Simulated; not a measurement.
The numbers below are computed, except where a source is named.
The mean radii <r> (bohr) of the occupied orbitals of an atom or ion are listed with their occupations. Code: a radial shooting solver on a logarithmic mesh with Libxc functionals. Model: Dirac Kohn-Sham, PBE, spin-unpolarised, spherical densities, point nucleus.

orbital  occ.      <r>
1s1/2       2  0.01278
2s1/2       2  0.05281
2p1/2       2  0.04253
2p3/2       4  0.05334
3s1/2       2   0.1378
3p1/2       2   0.1292
3p3/2       4   0.1485
3d3/2       4   0.1277
3d5/2       6   0.1334
4s1/2       2   0.2980
4p1/2       2   0.2957
4p3/2       4   0.3330
4d3/2       4   0.3277
4d5/2       6   0.3386
4f5/2       6   0.3231
4f7/2       8   0.3283
5s1/2       2   0.6043
5p1/2       2   0.6225
5p3/2       4   0.6921
5d3/2       4   0.7422
5d5/2       6   0.7623

Name the element and its charge. Open shells, if any, are shared by 2j + 1.

Answer. Z = 96, curium, charge +18: Cm18+ in [Xe] 4f14 5d10. The 1s radius gives Z: for a bare nucleus <r> = (2 gamma + 1)/(2Z) with gamma = sqrt(1 - (Z/c)^2), 0.01264 bohr for Z = 96, and screening makes it slightly larger (0.01278 here). The occupations add up to 78, and the charge is Z minus that.

Timing: the calculation behind this needed 0.14 s (wall time) on one thread (processor not recorded).
